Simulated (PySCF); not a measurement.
C4H4BN, SMILES C1B(C#C)C=N1. Coordinates come from a B3LYP-D3(BJ)/def2-SVP optimisation. This is a generated structure with no PubChem entry under its InChIKey; it may be hypothetical.

Computed equilibrium geometry at B3LYP-D3(BJ)/def2-SVP (PySCF confirms it by a frequency run) as Cartesian coordinates in Å:
```xyz
10

C      2.7154    -0.0100     0.3087
C      1.5210    -0.1037     0.0820
B      0.0465    -0.2606    -0.2215
C     -0.9615     0.6148    -0.9951
N     -1.7762     0.5161     0.0175
C     -1.2013    -0.7374     0.6420
H      3.7681     0.0727     0.5092
H     -1.0725     1.3720    -1.7810
H     -1.7619    -1.6127     0.2893
H     -1.1744    -0.7237     1.7425
```
